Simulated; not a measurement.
A set of 12 reactions (silylene extrusion), with CCSD(T)/CBS values in kJ/mol:

```
                                             reaction     ΔE
 `C=C[SiH2][Si](O)(O)F` → `C=C[Si](O)(O)F` + `[SiH2]`  215.0
               `F[SiH2]C(F)Cl` → `FC(F)Cl` + `[SiH2]`  396.3
                      `N[SiH](O)Cl` → `N[Si]Cl` + H₂O  234.8
                      `FC[SiH](F)S` → `CF` + `F[Si]S`  130.8
                     `C[SiH](Cl)Br` → HBr + `C[Si]Cl`  292.8
         `C[SiH2][O][GeH3]` → `C[O][GeH3]` + `[SiH2]`  442.5
                     `C[SiH2]SCF` → `CSCF` + `[SiH2]`  338.9
               `OB(S)[SiH2]Cl` → `OB(S)Cl` + `[SiH2]`  225.3
`O[SiH2]N[Si](O)(Cl)Cl` → `N[Si](O)(Cl)Cl` + `O[SiH]`  263.4
                         `O[SiH2]I` → `OI` + `[SiH2]`  564.0
                    `C[SiH2]C(O)O` → `OCO` + `C[SiH]`  207.7
               `CO[Si](C)(N)Cl` → `CO[Si]Cl` + CH₃NH₂  299.2
```

Program: an electronic-structure code. Geometries: PBE0-D4/def2-TZVP. ΔE: electronic, gas phase. CCSD(T)/CBS is the MP2 limit (def2-TZVPP, def2-QZVPP) plus CCSD(T) − MP2 in def2-TZVPP, frozen cores. This one scheme is used for every species. DFT in def2-TZVPP. B3LYP here is the variant with VWN-RPA as its local correlation; programs differ in this. def2 core potentials past Kr. For Br, Ge, I outer-core shells are correlated without core-valence functions, which leaves a few kJ/mol of doubt a bond. Scalar relativity is left out up to krypton. One conformer a species, not always the lowest.

Q: Give the mean, mean absolute and largest difference (level minus CCSD(T)/CBS, kJ/mol) for: r2SCAN-D4, B3LYP-D4, ωB97X-V, ωB97M-V, B2PLYP, PBE, PBE0, HF/def2-TZVPP, SCS-MP2/def2-TZVPP, CCSD/def2-TZVPP, CCSD(T)/def2-TZVPP, HF/def2-QZVPP, MP2/def2-QZVPP, MP2/CBS(def2). (Best estimate.)

A: Computed: 
| level | mean | mean absolute | largest |
| --- | --- | --- | --- |
| r2SCAN-D4 | 15.7 | 15.7 | 23.3 |
| B3LYP-D4 | -9.1 | 9.1 | -17.2 |
| ωB97X-V | 7.1 | 7.6 | 12.4 |
| ωB97M-V | -7.1 | 7.1 | -13.9 |
| B2PLYP | -8.9 | 8.9 | -17.3 |
| PBE | -16.7 | 18.2 | -37.0 |
| PBE0 | -1.8 | 6.1 | -13.9 |
| HF/def2-TZVPP | -13.6 | 16.9 | -31.9 |
| SCS-MP2/def2-TZVPP | 0.3 | 2.7 | 6.5 |
| CCSD/def2-TZVPP | -10.2 | 10.2 | -17.8 |
| CCSD(T)/def2-TZVPP | -7.9 | 7.9 | -15.2 |
| HF/def2-QZVPP | -13.1 | 16.2 | -31.6 |
| MP2/def2-QZVPP | 17.9 | 17.9 | 33.9 |
| MP2/CBS(def2) | 21.1 | 21.1 | 38.4 |

The largest T1 diagnostic in the set is 0.016, for `O[SiH]` (customary mark 0.02).

CCSD(T)/CBS is a level of theory with its own doubt, and the functionals carry their triple-zeta basis error, so these figures describe this set and don't rank the functionals.

Wall-clock times of runs on species here (2 to 14 atoms): PBE0-D4/def2-TZVPP single point (31 runs), 0.2 to 14 s each on 2 to 4 threads, plus one NVIDIA H100 GPU for 3 of the runs; B97M-V/def2-TZVPP single point (23 runs), 0.55 to 24 s each on 2 to 4 threads; MP2/def2-QZVPP single point (20 runs), 4.2 to 26 s each on 2 to 4 threads, plus one NVIDIA H100 GPU for 3 of the runs; PBE0-D4/def2-TZVP vibrational analysis (23 runs), 0.8 s to 3 min each on 2 to 4 threads. They ran on various AMD EPYC, Arm Neoverse and Intel Xeon processors (where recorded). Some hosts and some GPUs were shared, so the times are rough. The program was a development build.
